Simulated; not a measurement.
Question: Successive ionisation energies (eV) of one element, from differences of total energies of ions in their ground configurations, starting at charge 22: 625.17, 655.60, 686.29, 717.25, 849.47, 883.58, 1027.2, 1085.2, 1144.3, 1204.5, 1265.9, 1328.3, 1391.9, 1456.5, 1522.1, 1588.9, 1656.6, 1725.4, 1795.2, 1866.0, 2227.6, 2294.8. Calculated with a radial shooting solver on a logarithmic mesh with Libxc functionals: scalar-relativistic Kohn-Sham, PBE, spin-unpolarised, spherical densities, point nucleus. Which element is it?

Answer: Radium (Z = 88). The first species listed is Ra22+ in [Kr] 4d10 4f14 5s2 5p4, the last Ra43+ in [Kr] 4d9.

Timing: 23 timed runs behind this needed 0.12 to 0.16 s of wall time each (median 0.13 s), on one thread (processor not recorded).
